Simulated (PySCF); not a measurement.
A GIAO shielding run with PySCF 2.14.0 with density-fitted response routines (density fitting, non-relativistic, gas phase) on `C=CN([SiH2]O[SiH3])C(C)C`, C5H15NOSi2:

```
$ OMP_NUM_THREADS=1 python probes_run.py task.json out

{"job": {"kind": "nmr", "xc": "PBE0", "basis": "pcSseg-1"}, "charge": 0, "multiplicity": 1}
C     -1.125829     2.837678    -0.931554
C     -1.293657     1.578309    -0.548967
N     -0.308437     0.623083    -0.418912
Si     1.355188     1.023395    -0.676061
O      2.214474    -0.309176    -0.356652
Si     3.265213    -1.360150     0.273244
C     -0.730960    -0.717958    -0.036230
C     -1.697116    -1.323690    -1.055793
C     -1.315676    -0.737935     1.377166
H     -0.164576     3.241216    -1.187958
H     -1.967826     3.502282    -0.995380
H     -2.290570     1.236011    -0.308286
H      1.635215     1.311781    -2.082811
H      1.795186     2.055535     0.262653
H      3.467289    -1.029861     1.683275
H      2.639698    -2.673040     0.115533
H      4.499325    -1.236508    -0.496803
H      0.175238    -1.327955    -0.032375
H     -2.648842    -0.798145    -1.067729
H     -1.885091    -2.365591    -0.808518
H     -1.263488    -1.272484    -2.051622
H     -0.611701    -0.286758     2.072712
H     -2.251790    -0.186621     1.426997
H     -1.503002    -1.763656     1.685093
```

Hardware: 1 thread of an Arm Neoverse N1, shared host. The job also computes population analyses, field gradients.

Problem. How large is the calculation?

Solution. 88 electrons, 242 basis functions and 1296 auxiliary functions.

Problem. How long does it take, and how much memory does it need?

Solution. 95 s of wall time, with 14 SCF cycles and 5 response iterations; peak memory 1.1 GiB. Times on a shared host scatter by some tens of per cent.
